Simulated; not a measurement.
Al2+, 11 electrons, occupied as [Ne] 3s1.

Method: scalar-relativistic Kohn-Sham, Wu-Cohen GGA, spin-polarised, spherical densities, finite nucleus; open shells are filled with parallel spins first; Fermi nuclear charge, rms radius 3.061 fm; computed with a radial shooting solver on a logarithmic mesh with Libxc functionals.

Energy parts (hartree):
part                      energy
total                 -241.57527
kinetic                242.05324
electron-nucleus      -569.98772
Hartree                104.14323
exchange-correlation   -17.78402

Orbitals (lengths in bohr, moments of r in powers of bohr):
orbital  occ.  eigenvalue (hartree)   <1/r>
1s up       1             -56.26533   12.62
1s down     1             -56.26045   12.62
2s up       1              -4.72559   2.340
2s down     1              -4.71730   2.342
2p up       3              -3.31948   2.215
2p down     3              -3.31052   2.219
3s up       1              -0.90030  0.6187

The highest occupied level is 3s up at -24.498 eV. The spin density at the nucleus is 4.522 e/bohr^3 (1s 0.072, 2s -0.078, 3s 4.527). For comparison, the ionisation energy in NIST's Atomic Spectra Database is 28.448 eV (measured). In exact Kohn-Sham theory the highest level is minus the ionisation energy, but local and semilocal functionals leave it too shallow, through self-interaction and a potential that decays too fast; potentials with the right tail come closer. The electron density at the nucleus is 1501 e/bohr^3 (large components only). Spin moment in Bohr magnetons: 1. The density falls to 0.001 e/bohr^3 at r = 3.36 bohr. Summed over all electrons, <r^2> = 9.196 bohr^2, which gives a Langevin (diamagnetic) susceptibility term of -7.28 x 10^-6 cm^3/mol.

Time and hardware: the run behind this took 0.11 s of wall time on one thread (processor not recorded).
